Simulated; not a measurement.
`[SiH3]C[S][GaH2]` → `[CH3][GaH][SiH2]S`  (isomerisation)

Gas-phase electronic energies from the program, PBE0-D4/def2-TZVP geometries. CCSD(T)/CBS adds triple-zeta CCSD(T) − MP2 to the extrapolated MP2 energy (def2 sets, frozen cores). Functionals use def2-TZVPP. B3LYP here is the variant with VWN-RPA as its local correlation; programs differ in this. For Ga outer-core shells are correlated without core-valence functions, which leaves a few kJ/mol of doubt a bond. Scalar relativity is left out up to krypton. One conformer a species, not always the lowest. Close contacts that the SMILES don't draw, and that count in the energies: S···Ga 2.84 Å in `[CH3][GaH][SiH2]S`.

`[SiH3]C[S][GaH2]`:

Cartesian coordinates in Å:
```
Si -1.474 -0.363 -0.636
C 0.363 -0.381 -1.028
S 1.292 -1.026 0.406
Ga 1.428 0.721 1.722
H -1.921 -1.733 -0.284
H -2.265 0.131 -1.799
H -1.703 0.539 0.524
H 0.574 -1.052 -1.864
H 0.723 0.611 -1.307
H 2.110 0.481 3.102
H 0.873 2.071 1.164
```

`[CH3][GaH][SiH2]S`:

Z-matrix (Å, degrees):
```
C
Ga 1 1.967
H 1 1.091 2 110.8
H 1 1.090 2 111.6 3 -121.7
H 1 1.094 2 109.2 3 118.8
Si 2 2.364 1 119.6 3 131.6
S 2 2.844 1 108.8 3 78.2
H 2 1.572 1 124.2 3 -39.0
H 6 1.487 2 120.1 1 6.7
H 6 1.488 2 128.5 1 166.4
H 7 1.344 2 83.2 1 -146.2
```

| level | ΔE (kcal/mol) | difference from CCSD(T)/CBS |
| --- | --- | --- |
| PBE-D4 | -7.6 | -2.7 |
| r2SCAN-D4 | -6.4 | -1.5 |
| PBE0-D4 | -6.5 | -1.6 |
| B3LYP-D4 | -3.9 | 1.0 |
| ωB97X-V | -3.5 | 1.4 |
| ωB97M-V | -4.3 | 0.6 |
| B2PLYP | -4.2 | 0.7 |
| PBE | -7.9 | -3.0 |
| r2SCAN | -6.4 | -1.5 |
| PBE0 | -6.8 | -1.9 |
| B3LYP | -4.5 | 0.4 |
| HF/def2-TZVPP | 1.1 | 6.0 |
| MP2/def2-TZVPP | -4.6 | 0.3 |
| SCS-MP2/def2-TZVPP | -3.1 | 1.8 |
| CCSD/def2-TZVPP | -4.4 | 0.5 |
| CCSD(T)/def2-TZVPP | -4.9 | 0.0 |
| HF/def2-QZVPP | 1.5 | 6.4 |
| MP2/def2-QZVPP | -4.4 | 0.5 |
| SCS-MP2/def2-QZVPP | -2.9 | 2.0 |
| HF/CBS(def2) | 1.5 | 6.4 |
| MP2/CBS(def2) | -4.6 | 0.3 |
| CCSD/CBS(def2) | -4.4 | 0.5 |
| CCSD(T)/CBS | -4.9 | 0 |

Largest T1 diagnostic among the species: 0.013.

In def2-TZVPP, CCSD(T) changes the Hartree–Fock value by −6.0 kcal/mol (the triples alone add −0.5 kcal/mol) and MP2 changes it by −5.7 kcal/mol. From PBE to PBE0 (25 % exact exchange), in def2-TZVPP and without D4, ΔE moves by +1.1 kcal/mol.

CCSD(T)/CBS has its own doubt, a few kJ/mol and more with outer-core shells, so smaller differences from it don't rank the levels.

Wall times of runs on species here (11 atoms): PBE-D4/def2-TZVPP single point (2 runs), 2.4 to 4.1 s each on 2 to 4 threads; r2SCAN-D4/def2-TZVPP single point (2 runs), 4.8 to 8 s each on 2 to 4 threads; wB97X-V/def2-TZVPP single point (2 runs), 8 to 13 s each on 2 to 4 threads; B97M-V/def2-TZVPP single point, 14 s on 2 threads; MP2/def2-QZVPP single point (2 runs), 18 to 21 s each on 2 to 4 threads, plus one NVIDIA H100 GPU for one of the runs; CCSD(T)/def2-TZVPP single point (2 runs), 38 s to 2.3 min each on 2 to 4 threads, plus one NVIDIA H100 GPU for one of the runs. They ran on AMD EPYC 7R13 or Arm Neoverse V2. The hosts and some GPUs were shared, so the times are rough. The program was a development build.
